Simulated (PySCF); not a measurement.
C₂H₅FO₂Si, SMILES C1OC(O1)([SiH3])F.

The structure is a stationary point at B3LYP-D3(BJ)/def2-SVP. This is a generated structure with no PubChem entry under its InChIKey; it may be hypothetical.

Two levels are set side by side: TDA-PBE/def2-SVPD (PySCF) and TDA-LC-ωPBE/def2-SVPD (PySCF). Vertical, same geometry. The lowest singlet is HOMO→LUMO 98 % with PBE and HOMO→LUMO+2 83 % with the other functional; states are paired by order. Differences are taken from unrounded values.

```
quantity                               TDA-LC-ωPBE
-------------------------------------  -----------
lowest singlet excitation (eV)                7.55
lowest triplet excitation (TDA) (eV)          6.86
first bright state (f over 0.05) (eV)         9.29
its oscillator strength                       0.12
```

Task: What does TDA-PBE give, and how far is it from TDA-LC-ωPBE? (Estimate from the structure and the level; the computed values follow.)

Result: 
```
quantity                               TDA-PBE  TDA-PBE minus TDA-LC-ωPBE
-------------------------------------  -------  -------------------------
lowest singlet excitation (eV)            6.20                      -1.35
lowest triplet excitation (TDA) (eV)      5.74                      -1.12
first bright state (f over 0.05) (eV)     6.86                      -2.43
its oscillator strength                   0.06                      -0.06
```

A lower first singlet is the usual sign of a functional without exact exchange. Differences between two approximate levels are no errors against the true value.

Rough cost on one machine, each run with all the roots and properties that it gave: TDA-LC-ωPBE against TDA-PBE about 5 times.
